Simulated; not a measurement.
Consider the ligand exchange at a B–C bond: `NBC[SiH2]Cl` + `N=CO` → `NB/N=C/O` + `C[SiH2]Cl`.

Program: an electronic-structure code. Geometries: PBE0-D4/def2-TZVP. ΔE: electronic, gas phase. CCSD(T)/CBS is the MP2 limit (def2-TZVPP, def2-QZVPP) plus CCSD(T) − MP2 in def2-TZVPP, frozen cores. This one scheme is used for every species. Each species was taken in one conformer, which may not be the lowest.

| species | CCSD/CBS(def2) energy (Eh) |
| --- | --- |
| `NBC[SiH2]Cl` | -870.69894 |
| `N=CO` | -169.69203 |
| `NB/N=C/O` | -250.45572 |
| `C[SiH2]Cl` | -789.95602 |

Problem. Work out ΔE.

Solution. ΔE = (-250.45572) + (-789.95602) − (-870.69894) − (-169.69203) = -0.02077 Eh = -0.57 eV. CCSD(T)/CBS gives -0.56 eV.

Largest T1 diagnostic among the species: 0.015.

In def2-TZVPP, CCSD(T) changes the Hartree–Fock value by +0.16 eV (the triples alone add +0.01 eV) and MP2 changes it by +0.15 eV. The D4 term adds +0.06 eV with B3LYP and +0.04 eV with PBE0; it sums over pairs of atoms, weighted by their polarisabilities, and B3LYP, whose exchange is more repulsive, gets the larger term.

B3LYP here is the variant with VWN-RPA as its local correlation; programs differ in this.

Wall-clock times of runs on species here (6 to 12 atoms): PBE0-D4/def2-TZVPP single point (4 runs), 0.85 to 3.6 s each on 2 to 4 threads; CCSD(T)/def2-QZVPP single point, 9.2 min on 2 threads. They ran on Arm Neoverse V1 or Arm Neoverse V2 (where recorded). Some hosts were shared, and the program was a development build.
